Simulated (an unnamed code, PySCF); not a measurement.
C₂H₄Cl₂Si, SMILES Cl/C=C\[SiH2]Cl.

Coordinates come from a PBE0-D3(BJ)/def2-SVP optimisation. The structure was generated by enumeration; whether it is a known compound was not checked. The values are those of a single conformer.

Vertical ionisation energy (IE) and electron affinity (EA) in eV. Rows of orbital energies are one-electron estimates. Where ΔSCF, EOM or ADC give a negative EA the extra electron is unbound and the value depends on the basis.

```csv
level,IE,EA
"−ε(HOMO), −ε(LUMO), B3LYP/def2-TZVP (PySCF)",7.68,1.35
"−ε(HOMO), −ε(LUMO), PBE/def2-TZVP (PySCF)",6.76,2.09
"ΔSCF, PBE0/def2-SVPD (unnamed code), final states of multiplicity 2 and 2",10.01,-0.56
"ΔSCF, PBE/def2-SVPD (unnamed code), final states of multiplicity 2 and 2",?,?
```

Question: Complete the blanks. (An estimate is asked for; the answer gives what the named calculation found.)

Answer: 
- ΔSCF, PBE/def2-SVPD (unnamed code), final states of multiplicity 2 and 2, IE: 9.66
- ΔSCF, PBE/def2-SVPD (unnamed code), final states of multiplicity 2 and 2, EA: -0.57

Question: What vertical singlet–triplet gap does ΔSCF give with PBE0/def2-SVPD (unnamed code) and with PBE/def2-SVPD (unnamed code)? (An estimate is asked for; the answer gives what the named calculation found.)

Answer: 3.85 and 3.94 eV (triplet above singlet where positive).
